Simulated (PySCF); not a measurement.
# Excitation energy of At by level of theory

At [Xe] 4f14 5d10 6s2 6p5 (2P) → At [Xe] 4f14 5d10 6s2 6p4 6d1 (high-spin determinant), as a difference of total energies. All numbers are calculated (PySCF 2.14, a scalar-relativistic core potential, in aug-cc-pVTZ-PP with ECP60MDF (6s5p4d2f, 55 functions)). Correlated levels: valence: 5s2 5p6 5d10 frozen. The calculations carry no spin-orbit coupling.

```json
{"method": "UHF", "excitation energy (eV)": "7.628"}
{"method": "MP2 (valence)", "excitation energy (eV)": "8.103"}
{"method": "SCS-MP2 (valence)", "excitation energy (eV)": "8.197"}
{"method": "CCSD (valence)", "excitation energy (eV)": "8.078"}
{"method": "CCSD(T) (valence)", "excitation energy (eV)": "8.081"}
```

Q: How much does correlation contribute at CCSD(T) (valence)?

A: 8.081 − (7.628) = 0.453 eV, measured against UHF.

Spin-orbit coupling is strong in these open shells (close to jj coupling). The scalar numbers leave it out and a first-order estimate fails, so it can dominate the gap to the real levels.

The promoted electron is Rydberg-like, and one or two diffuse shells describe it only roughly, which tends to raise the upper state.

One determinant can mix LS terms or lose the atom's symmetry, so its energy needn't be that of a pure term.
